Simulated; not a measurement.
PBE against PBE0 for Cl2H4O2Si2 (SMILES O[SiH](O)[SiH](Cl)Cl), multiplicity 1. Each level is taken at its own relaxed geometries (where no basis is named, def2-TZVP; DFT functionals carry a dispersion term only where D3 is named).

The structure compared is the lowest at PBE0 among those that both levels reach and that pass the checks made (modes over 15 cm⁻¹, clear bonding, no singlet with degenerate open orbitals and, where defined, T1 under 0.022 for singlets or 0.03 for open shells and <S²> within 0.1 of the pure value). Its geometry at PBE0:

```xyz
10

O     -1.5945    -0.8156    -0.7667
Si    -0.7857    -0.0227     0.4188
O     -1.0632     1.5952     0.4615
Si     1.5233    -0.1590     0.0045
Cl     1.7398    -0.1107    -2.0493
Cl     2.2616    -1.9424     0.7076
H     -1.2952    -0.6844    -1.6695
H     -1.2232    -0.6816     1.6718
H     -1.9460     1.9071     0.6700
H      2.3829     0.9141     0.5514
```
Charge 0, spin multiplicity 1.

```
quantity                                                                                                      PBE   PBE0  PBE − PBE0
----------------------------------------------------------------------------------------------------------  -----  -----  ----------
complex of Cl2H2OSi + H2OSi (closest contact O···Si 2.3 Å) (C1) above O[SiH](O)[SiH](Cl)Cl (C1) (kcal/mol)   36.5   38.9        -2.4
mean Cl–Si bond (Å)                                                                                         2.077  2.060      +0.017
mean O–H bond (Å)                                                                                           0.971  0.960      +0.012
mean O–Si bond (Å)                                                                                          1.660  1.641      +0.019
mean Si–H bond (Å)                                                                                          1.491  1.481      +0.010
mean Si–Si bond (Å)                                                                                         2.361  2.350      +0.011
highest mode (cm⁻¹)                                                                                          3741   3905        -164
harmonic zero-point energy (kcal/mol)                                                                       30.59  31.77       -1.17
```

Energy differences are electronic, without zero-point terms. The ab initio and DFT runs are restricted. Only some starts were tried; other isomers or loose complexes may lie lower. Modes are matched by rank, not by symmetry. 

PBE0 is itself an approximate functional, so these are differences between two approximations. Differences are taken before rounding.
Bonds are judged by distance (1.2 times the sum of covalent radii, 1.32 for bridging hydrogen, 1.5 where pieces are held stiffly; atoms across a flat four-ring of two O, N, S or halogen bridges, and doubly bridged s-block atoms, are not joined).
